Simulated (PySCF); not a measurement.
**Multinuclear NMR of CH12O2Si4**

Mapped SMILES: `[CH3:1][O:2][Si@:3]([OH:4])([SiH3:5])[SiH2:6][SiH3:7]`. Hydrogens are named by the atom that carries them. Ha(Si6) is pro-R; Hb(Si6) is pro-S.

[PySCF: PBE0/pcSseg-1 with gauge-including orbitals; GFN2-xTB structure; relativity neglected; averaged over atoms made equivalent by symmetry, fast rotation or ring inversion; isolated molecule; one conformer]

Q: What are the ²⁹Si shifts?

A: 
| atoms | environment | σ (ppm) | δ (ppm) |
| --- | --- | --- | --- |
| Si3 | silicon bonded to 2 O, 2 Si | 329.9 | 8.8 |
| Si7 | silicon bonded to Si, 3 H | 464.2 | -101.6 |
| Si5 | silicon bonded to Si, 3 H | 471.4 | -107.5 |
| Si6 | silicon bonded to 2 Si, 2 H | 477.0 | -112.1 |

Shieldings were converted by a linear fit to measured shifts: ²⁹Si: δ = 279.94 − 0.822σ (rms 8.9 ppm, 72 shifts, 25.8 ppm with the 6 outliers that the fit left out vs TMS, solution or neat liquid). Occasional misses reach two or three times the rms, and more in compound classes unlike the fitted ones.

On a 400 MHz spectrometer ²⁹Si resonates near 79.5 MHz, so 1 ppm is 79.5 Hz.

Q: Where does ¹⁷O resonate?

A: 
```csv
atoms,environment,σ (ppm),δ (ppm)
O4,"oxygen bonded to Si, H",258.6,31.1
O2,"oxygen bonded to C, Si",265.7,24.7
```

Shieldings were converted by a linear fit to measured shifts: ¹⁷O (scatter 10.7 ppm rms, 12.2 ppm with the 3 outliers that the fit left out vs liquid water, solution or neat liquid). A few per cent of atoms miss by over 2 rms, more outside the fitted compound classes.

On a 400 MHz spectrometer ¹⁷O resonates near 54.2 MHz, so 1 ppm is 54.2 Hz.

The PBE0/pcSseg-1 NMR shielding run behind this (19 atoms in its input) took 29 s of wall time on one thread of Intel Xeon 6975P-C, with a peak memory of 0.94 GiB. The host was shared, so the time is rough.
